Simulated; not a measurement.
Match the barriers

Saddle point of CH₁₀OSi₂, closed shell (CH₆Si ([CH3][SiH3]) + SiH₄O ([OH][SiH3]) → Si₂H₆O ([SiH3][O][SiH3]) + CH₄; bonds formed: Si1–O7, C2–H6; bonds broken: Si1–C2, H6–O7), PBE0-D4/def2-TZVP structure:

Si1  (-1.073, 0.331, 0.694)
C2  (-0.418, -1.718, 0.585)
H3  (-1.572, 1.083, -0.492)
H4  (-2.356, -0.314, 1.145)
H5  (-0.704, 1.117, 1.896)
H6  (0.356, -0.696, 0.192)
O7  (0.735, 0.474, 0.026)
Si8  (1.427, 1.319, -1.207)
H9  (-1.216, -2.104, -0.047)
H10  (-0.615, -1.949, 1.631)
H11  (0.500, -2.264, 0.315)
H12  (2.755, 0.719, -1.501)
H13  (0.585, 1.261, -2.432)
H14  (1.596, 2.740, -0.805)
(Å)

Program: an electronic-structure code. Basis: def2-TZVPP, with def2-QZVPP for the basis limit. Cores are frozen in the correlated methods. Extrapolation: Hartree–Fock as exp(−7.88 √X), correlation as X^−2.97. Four methods, as single points on the PBE0-D4 structures, gave these electronic barriers from the start structure: 42.95, 44.42, 45.84, 64.93 kcal/mol.

Problem. The methods were, in alphabetical order, BLYP-D4, HF, MP2, r2SCAN-D4. Which gave which? (A judgement: the text doesn't fix the answer.)

Solution. By the calculation: r2SCAN-D4 42.95; BLYP-D4 44.42; MP2 45.84; HF 64.93 kcal/mol. For comparison, CCSD(T) at an estimated basis limit (MP2 extrapolated from triple and quadruple zeta, plus CCSD(T) − MP2 in triple zeta) gives 47.80 kcal/mol.

T1 diagnostic: at most 0.012.

Labels in which every atom is bracketed show which atoms are joined, not bond orders.

For scale, one of the runs: CCSD(T)/def2-TZVPP, 286 basis functions, launched by `dft run in.yaml --threads 8 --pin off --events-out ev --progress --plain --max-ram 19148MiB`. The run took 120 s on 8 CPU threads of an Arm Neoverse V1 (shared host), with 8.3 GiB of host memory at its peak.
